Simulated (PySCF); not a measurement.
Compound: C₄H₁₄GeOSi.
Structure used (PBE0-D3(BJ)/def2-SVP), in Å, numbered top down from 1:
```xyz
21
C4H14GeOSi angstrom
C     -2.6102   -1.7000   -0.8616
C     -1.3636   -0.8460   -0.6181
C     -1.6429    0.2105    0.4535
C     -0.9278   -0.1703   -1.9205
Si     0.0168   -1.9948   -0.0110
O      1.4081   -1.1478    0.3173
Ge     2.7967   -0.5556   -0.6186
H     -2.4356   -2.4752   -1.6258
H     -3.4464   -1.0718   -1.2169
H     -2.9483   -2.2038    0.0587
H     -0.7429    0.8038    0.6806
H     -1.9883   -0.2455    1.3953
H     -2.4291    0.9089    0.1152
H     -1.7237    0.4977   -2.2953
H     -0.0273    0.4500   -1.7806
H     -0.7130   -0.9048   -2.7139
H      0.2842   -3.0319   -1.0642
H     -0.4097   -2.6716    1.2519
H      2.6125    0.9578   -0.8291
H      2.8344   -1.2953   -1.9708
H      4.0544   -0.8468    0.2144
```

The closed-shell ground state was solved at several levels (PySCF, density fitting, gas phase). The calculation is non-relativistic and has no spin–orbit coupling, an omission that weighs most on germanium.

```
            level  basis functions  total energy (Eh)  HOMO (eV)  LUMO (eV)  gap (eV)  dipole (D)
      HF/pcSseg-1              220         -2598.5470     -10.58       3.45     14.03        1.28
wB97X-D/def2-SVPD              277         -2602.1067      -9.31       1.57     10.88        1.16
```

**Question.** What might PBE0/pcSseg-1 (220 basis functions) give for the same quantities?

**Answer.** Total energy -2601.7041 Eh, HOMO -7.51 eV, LUMO 0.13 eV, gap 7.64 eV, dipole 1.19 D.

**Question.** Over all these levels, which gives the widest orbital gap and which the narrowest?

**Answer.** HF/pcSseg-1 (Hartree–Fock, all exact exchange) has the widest, 14.03 eV, and PBE0/pcSseg-1 (global hybrid, 25 % exact exchange) the narrowest, 7.64 eV. The two share the basis. From the narrowest to the widest the HOMO moves by -3.07 eV and the LUMO by +3.32 eV. The HOMO need not be the same orbital at Hartree–Fock and at DFT levels.

**Question.** How far do the dipole and the HOMO energy spread over the levels?

**Answer.** The dipole runs from 1.16 to 1.28 D (mean 1.21 D) and the HOMO from -10.58 to -7.51 eV.

One conformer stands for the species.

Note: wB97X-D ran without an empirical dispersion term, which enters the total energy and its gradient alone.

Wall times with 21 atoms in the input: HF/pcSseg-1 NMR shielding, 36 s; PBE0/pcSseg-1 NMR shielding, 50 s; TDDFT wB97X-D/def2-SVPD, 6.6 min. They ran on one thread (processor not recorded). The times give a sense of scale, and aren't a controlled comparison.
